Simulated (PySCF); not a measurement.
## Th⁸⁰⁺: ionisation energy

Th⁸⁰⁺ [Ne] → Th⁸¹⁺ [He] 2s2 2p5 [2p1/2^2 2p3/2^3, M_J = 3/2], as a difference of total energies. Calculation: PySCF 2.14, in an even-tempered Gaussian basis (16 s from 74 bohr⁻², ratio 2.4; 14 p from 97 bohr⁻², ratio 2.4; 5 d from 330 bohr⁻², ratio 2.6; 4 f from 500 bohr⁻², ratio 2.6); the two-component X2C-1e Hamiltonian. Correlated levels: nothing frozen; the 26 highest virtual spinors dropped. "Screened" scales the spin-orbit matrix elements by Boettger's factors to mimic the two-electron term; Breit and QED terms are absent.

```tsv
method	ionisation energy (eV)
GHF (spin-free)	25030.2
GMP2 (spin-free)	25032.0
GHF (screened spin-orbit)	24095.6
GMP2 (screened spin-orbit)	24097.4
```

For this ion Breit and QED terms and the two-electron picture change, all absent here, outweigh the correlation shift from GHF to GMP2.

The spin-free rows lack the spin-orbit shift.

For comparison: 24060 ± 150 eV (theoretical estimate listed by NIST; NIST Atomic Spectra Database, ionization energies).
